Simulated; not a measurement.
All-electron atom: Es29+ in [Xe] 4f14 5d2. Method: scalar-relativistic Kohn-Sham, SCAN, spin-polarised, spherical densities, finite nucleus; open shells are filled with parallel spins first (spin-orbit coupling, left out, can overturn this in heavy ions); meta-GGA in the generalised Kohn-Sham scheme; Fermi nuclear charge, rms radius 5.85 fm (estimated from 0.836 A^(1/3) + 0.57 fm); computed with a radial shooting solver on a logarithmic mesh with Libxc functionals.

X-ray form factor f0, the Fourier transform of the density (f0(0) = 70):

sin(theta)/lambda (1/angstrom),f0 (electrons)
0.05,69.854
0.1,69.421
0.15,68.711
0.2,67.740
0.25,66.531
0.3,65.111
0.4,61.760
0.5,57.946
0.6,53.922
0.8,46.052
1,39.194
1.25,32.357
1.5,27.078
2,19.719

Run time: the run behind this took 0.34 s of wall time on one thread (processor not recorded).
